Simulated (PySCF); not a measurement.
Geometry (Å), X unknown:
```csv
atom,x,y,z
X1,2.28,0.24,-0.45
C2,0.35,0.46,-0.40
C3,-0.49,-0.66,-0.31
C4,-1.88,-0.51,-0.26
C5,-2.44,0.77,-0.30
C6,-1.62,1.89,-0.39
C7,-0.23,1.73,-0.44
H8,2.81,-0.25,0.91
H9,2.68,-0.79,-1.52
H10,2.93,1.60,-0.77
H11,-0.07,-1.67,-0.28
H12,-2.52,-1.39,-0.19
H13,-3.53,0.89,-0.26
H14,-2.05,2.89,-0.42
H15,0.41,2.62,-0.51
```

Total charge 0, multiplicity 1, PBE0-D3(BJ)/def2-SVP geometry.

GIAO shieldings of the other atoms, PBE0, dyall-v2z on X and pcJ-1 elsewhere, two-component X2C with screened spin–orbit coupling, gas phase (PySCF).

```csv
atoms,spin-free (ppm),with spin–orbit (ppm)
C2,42.8,44.9
C3/C7,42.0,42.7
C4/C6,49.1,50.2
C5,48.2,49.4
H8/H9/H10,26.62,26.68
H11/H15,23.64,23.60
H12/H14,23.83,23.82
H13,23.83,23.82
```

The difference holds spin–orbit coupling.

Q: What is X, and roughly what is its own shielding with spin–orbit coupling?

A: X is germanium (Ge); σ = 1758 ppm at X1. The compound is phenylgermane (SMILES [c]1([GeH3])ccccc1).

Run times: of two timed runs behind this (PBE0/pcJ-1 Ge:dyall-v2z NMR shielding; inputs of 15 atoms), the shorter took 1.8 min of wall time and the longer 5 min, on one thread of Arm Neoverse V1. The hosts were shared with other jobs, which can slow a run.
